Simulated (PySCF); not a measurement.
## C7H12FNSi: full NMR table

```yaml
Formula: C7H12FNSi
SMILES: C[C@@]1(F)CC[SiH2][C@H](C#N)C1
Point_group_of_the_computed_structure: C1
Degrees_of_unsaturation: 3
Carbon_signals: 7
Proton_signals: 10
```

Atoms are numbered as in `[CH3:1][C@@:2]1([F:3])[CH2:4][CH2:5][SiH2:6][C@H:7]([C:8]#[N:9])[CH2:10]1`. Each H is labelled by its parent atom. Ha(C4), Ha(C5), Ha(Si6), Ha(C10) are cis to C8 on the ring; Hb(C4), Hb(C5), Hb(Si6), Hb(C10) are trans to C8 on the ring.

- σ from GIAO-PBE0/pcSseg-1
- structure optimised with GFN2-xTB
- code: PySCF
- rapidly exchanging positions averaged, relativity neglected, isolated molecule, one conformer

Shifts are taken against calculated references (same method and geometry level): TMS for 1H and 13C and 29Si; 19F against CFCl3; NH3 for 15N.

```tsv
carbon	δC, type	δH (multiplicity)	HMBC from (2–3 bonds)	span of the C tensor (ppm)
C1	23.8, CH3	1.33 (m)	Hb(C10), Hb(C4), Ha(C10), Ha(C4)	40
C2	96.9, C	–	Hb(C10), Hb(C4), Ha(C10), Ha(C4), H(C7), H(C1), Ha(C5), Hb(C5)	89
C4	38.2, CH2	Hb(C4) 2.21 (m); Ha(C4) 1.87 (m)	Hb(Si6), Ha(Si6), Hb(C10), Ha(C10), H(C1), Ha(C5), Hb(C5)	33
C5	8.1, CH2	Ha(C5) 1.00 (m); Hb(C5) 0.79 (m)	Hb(Si6), Ha(Si6), Hb(C4), Ha(C4), H(C7)	18
C7	8.7, CH	1.73 (m)	Hb(Si6), Ha(Si6), Hb(C10), Ha(C10), Ha(C5), Hb(C5)	27
C8	125.2, C	–	Hb(Si6), Ha(Si6), Hb(C10), Ha(C10), H(C7)	354
C10	43.1, CH2	Ha(C10) 2.04 (m); Hb(C10) 2.48 (m)	Hb(Si6), Ha(Si6), Hb(C4), Ha(C4), H(C7), H(C1)	40
```

Other nuclei:
```
  atoms  nucleus                                                environment  δ (ppm)  σ (ppm)
Hb(Si6)       1H  hydrogen on a silicon bonded to 2 C, in a 6-membered ring     4.26    27.46
Ha(Si6)       1H  hydrogen on a silicon bonded to 2 C, in a 6-membered ring     4.18    27.54
     F3      19F                                  fluorine on an sp3 carbon   -158.2    329.2
    Si6     29Si           silicon bonded to 2 C, 2 H, in a 6-membered ring    -42.4    391.5
     N9      15N                                           nitrile nitrogen    295.7    -28.0
```

Carbon types of the structure: 2 × C, 1 × CH, 3 × CH2, 1 × CH3, leaving 2 H on heteroatoms. δC 125.2: nitrile carbon; C≡N carbons fall here, among the sp2 signals but without a proton. δC 96.9: fully substituted sp3 carbon bonded to F; deshielded by the electronegative neighbour. δC 23.8: methyl carbon; a saturated carbon with 1 carbon neighbour and no heteroatom attached. δC 8.7: sp3 CH bonded to Si, α to a nitrile; an electropositive neighbour leaves it electron-rich and shielded. δC 8.1: sp3 CH2 bonded to Si; an electropositive neighbour leaves it electron-rich and shielded.

Splittings by 19F in the carbon and heteronuclear signals aren't shown, as no couplings were computed. Shifts are as computed. Against solution values, carbons near 30 ppm lie about +3 ppm off and those near 130 ppm about +5 ppm. Of 1211 compounds with measured shifts, 218 miss one by over three times the rms of a fit or turn the order of signals round; such compounds aren't used in these exercises. Unscaled 19F shifts against computed CFCl3 carry errors that often reach 10 to 50 ppm. Experimental scales use liquid or dissolved standards, which lie at an offset from isolated NH3 (liquid NH3: subtract about 20 ppm). Unscaled 15N shifts of sp2 nitrogen come out 20 to 40 ppm too high even then. No couplings were computed; multiplicities are counted from neighbouring protons, with m where these are inequivalent, close in shift, in a saturated or five-membered ring or joined by F or P, and br s for small geminal =CH2 splittings.

Time and hardware: the PBE0/pcSseg-1 NMR shielding run behind this (22 atoms in its input) took 60 s of wall time on one thread (processor not recorded).
